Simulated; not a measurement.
`[SiH3][C](=S)[GeH3]` + `C#CC` → `CC#[C][GeH3]` + `[SiH3]C=S`  (formal exchange of groups at a Ge–C bond)

Calculated with an electronic-structure code (gas phase, PBE0-D4/def2-TZVP geometries, no zero-point term in ΔE). CCSD(T)/CBS is the MP2 limit (def2-TZVPP, def2-QZVPP) plus CCSD(T) − MP2 in def2-TZVPP, frozen cores. This one scheme is used for every species. Functionals use def2-TZVPP. For Ge outer-core shells are correlated without core-valence functions, which leaves a few kJ/mol of doubt a bond. Scalar relativity is left out up to krypton.

```
              species  r2SCAN energy (Eh)
`[SiH3][C](=S)[GeH3]`         -2806.29887
               `C#CC`          -116.62143
       `CC#[C][GeH3]`         -2194.82394
          `[SiH3]C=S`          -728.10844
```

**Question.** Work out ΔE.

**Answer.** ΔE = (-2194.82394) + (-728.10844) − (-2806.29887) − (-116.62143) = -0.01208 Eh = -31.7 kJ/mol. CCSD(T)/CBS gives -28.3 kJ/mol.

Largest T1 diagnostic among the species: 0.015.

The D4 term adds +7.2 kJ/mol with B3LYP and +3.9 kJ/mol with PBE0; it sums over pairs of atoms, weighted by their polarisabilities, and B3LYP, whose exchange is more repulsive, gets the larger term. From PBE to PBE0 (25 % exact exchange), in def2-TZVPP and without D4, ΔE moves by −3.5 kJ/mol. In def2-TZVPP, CCSD(T) changes the Hartree–Fock value by +14.5 kJ/mol (the triples alone add +2.6 kJ/mol) and MP2 changes it by +16.3 kJ/mol.

B3LYP here is the variant with VWN-RPA as its local correlation; programs differ in this.

Wall times of runs on species here (7 to 10 atoms): PBE0-D4/def2-TZVPP single point (4 runs), 0.75 to 4 s each; MP2/def2-QZVPP single point (3 runs), 12 to 29 s each; PBE0-D4/def2-TZVP relaxation (4 runs), 4.9 to 46 s each; PBE0-D4/def2-TZVP vibrational analysis (2 runs), 21 to 59 s each; CCSD(T)/def2-TZVPP single point (4 runs), 7 s to 2.8 min each. They ran on 2 to 4 threads of Arm Neoverse V1 or Arm Neoverse V2. The hosts were shared with other jobs. The program was a development build.
